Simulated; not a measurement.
Program: an electronic-structure code.

Input:

```yaml
crystal:
  periodic: [false, false, false]
  atoms:
    - { symbol: O, position_ang: [-0.878123, 1.543992, -0.773188] }
    - { symbol: Sn, position_ang: [0.052442, 0.344968, 0.498253] }
    - { symbol: O, position_ang: [1.570433, -0.500827, -0.458178] }
    - { symbol: S, position_ang: [-1.256349, -1.592072, 1.06029] }
    - { symbol: H, position_ang: [-1.455938, 1.053933, -1.370707] }
    - { symbol: H, position_ang: [0.525186, 1.348113, 1.792439] }
    - { symbol: H, position_ang: [1.970678, 0.096311, -1.10199] }
    - { symbol: H, position_ang: [-0.436229, -2.351317, 0.297183] }
basis:
  gaussian: { orbitals: def2-SVP }
hamiltonian:
  xc: pbe0
neb:
  order_check: false
  images: 0
  f_tol: 0.03
  max_iterations: 8
  final_atoms:
    - { symbol: O, position_ang: [-0.65314182, 0.49702714, -1.11250232] }
    - { symbol: Sn, position_ang: [-0.80741456, 0.93518233, 0.90529334] }
    - { symbol: O, position_ang: [1.49027433, 0.55163566, 0.3146108] }
    - { symbol: S, position_ang: [-0.74688903, -1.51241224, 1.41175537] }
    - { symbol: H, position_ang: [-1.03559665, 1.14143176, -1.71864556] }
    - { symbol: H, position_ang: [1.55984701, -0.35990481, 0.64709616] }
    - { symbol: H, position_ang: [1.09227244, 0.44493317, -0.58444627] }
    - { symbol: H, position_ang: [-0.80725172, -1.75479201, 0.08094048] }
  initial_path:
    images:
      - { positions_ang: [[-0.878123, 1.543992, -0.773188], [0.052442, 0.344968, 0.498253], [1.570433, -0.500827, -0.458178], [-1.256349, -1.592072, 1.06029], [-1.455938, 1.053933, -1.370707], [0.525186, 1.348113, 1.792439], [1.970678, 0.096311, -1.10199], [-0.436229, -2.351317, 0.297183]] }
      - { positions_ang: [[-0.88776942, 1.45761673, -0.85481286], [0.01116429, 0.38642005, 0.50138243], [1.62829077, -0.30457406, -0.30052564], [-1.19667832, -1.59627899, 1.0595914], [-1.5748485, 1.08883413, -1.2640602], [0.64665989, 1.2445201, 1.57545897], [1.95602542, -0.0318228, -0.94944873], [-0.49074414, -2.30161415, 0.17651663]] }
      - { positions_ang: [[-0.89741583, 1.37124146, -0.93643772], [-0.03011341, 0.4278721, 0.50451187], [1.68614854, -0.10832113, -0.14287328], [-1.13700763, -1.60048598, 1.0588928], [-1.69375899, 1.12373525, -1.1574134], [0.76813377, 1.14092719, 1.35847893], [1.94137284, -0.1599566, -0.79690746], [-0.54525928, -2.2519113, 0.05585026]] }
      - { positions_ang: [[-0.90706225, 1.28486619, -1.01806257], [-0.07139112, 0.46932415, 0.5076413], [1.74400631, 0.08793181, 0.01477907], [-1.07733695, -1.60469296, 1.0581942], [-1.81266949, 1.15863638, -1.0507666], [0.88960766, 1.03733429, 1.1414989], [1.92672027, -0.2880904, -0.64436618], [-0.59977442, -2.20220845, -0.06481611]] }
      - { positions_ang: [[-0.91670867, 1.19849092, -1.09968743], [-0.11266883, 0.5107762, 0.51077073], [1.80186408, 0.28418474, 0.17243143], [-1.01766626, -1.60889995, 1.0574956], [-1.93157998, 1.1935375, -0.94411981], [1.01108154, 0.93374138, 0.92451887], [1.91206769, -0.4162242, -0.49182491], [-0.65428956, -2.15250559, -0.18548248]] }
      - { positions_ang: [[-0.85081696, 1.02312497, -1.10289115], [-0.28635526, 0.61687773, 0.60940138], [1.72396664, 0.35104747, 0.20797627], [-0.94997195, -1.58477802, 1.14606054], [-1.70758415, 1.18051107, -1.13775124], [1.14827291, 0.61032984, 0.85516319], [1.70711888, -0.20093486, -0.51498025], [-0.6925301, -2.0530772, -0.11887674]] }
      - { positions_ang: [[-0.78492524, 0.84775903, -1.10609487], [-0.46004169, 0.72297926, 0.70803203], [1.6460692, 0.4179102, 0.24352112], [-0.88227765, -1.56065609, 1.23462549], [-1.48358832, 1.16748463, -1.33138268], [1.28546428, 0.28691829, 0.78580751], [1.50217006, 0.01435448, -0.53813559], [-0.73077064, -1.9536488, -0.052271]] }
      - { positions_ang: [[-0.71903353, 0.67239308, -1.1092986], [-0.63372813, 0.8290808, 0.80666268], [1.56817176, 0.48477293, 0.27906596], [-0.81458334, -1.53653417, 1.32319043], [-1.25959248, 1.15445819, -1.52501412], [1.42265565, -0.03649326, 0.71645183], [1.29722125, 0.22964383, -0.56129093], [-0.76901118, -1.85422041, 0.01433474]] }
      - { positions_ang: [[-0.65314182, 0.49702714, -1.11250232], [-0.80741456, 0.93518233, 0.90529334], [1.49027433, 0.55163566, 0.3146108], [-0.74688903, -1.51241224, 1.41175537], [-1.03559665, 1.14143176, -1.71864556], [1.55984701, -0.35990481, 0.64709616], [1.09227244, 0.44493317, -0.58444627], [-0.80725172, -1.75479201, 0.08094048]] }
```

Run as:

```bash
$ dft run input.yaml --threads 2 --pin off --max-ram 3072MiB --backend cpu --events-out ev --progress --plain --runs-dir out
```

Q: What does the program answer?

A: The input was rejected before any iteration.

```
Error: 2 input errors — fix all and re-run
  1. invalid value for `neb.images`: must be ≥ 1; got 0
  2. invalid value for `neb.initial_path`: its number of entries is 9 where neb.images is 0 — a listed band holds both endpoints and every movable image in path order, neb.images + 2 = 2 entries, and is never re-spaced: set neb.images to 7, or list 2 entries
```

The PBE0/def2-SVP path search behind this (8 atoms in its input) lasted 0.03 s of wall time on 2 threads of Arm Neoverse V1. The host was shared with other jobs. The program was a development build.
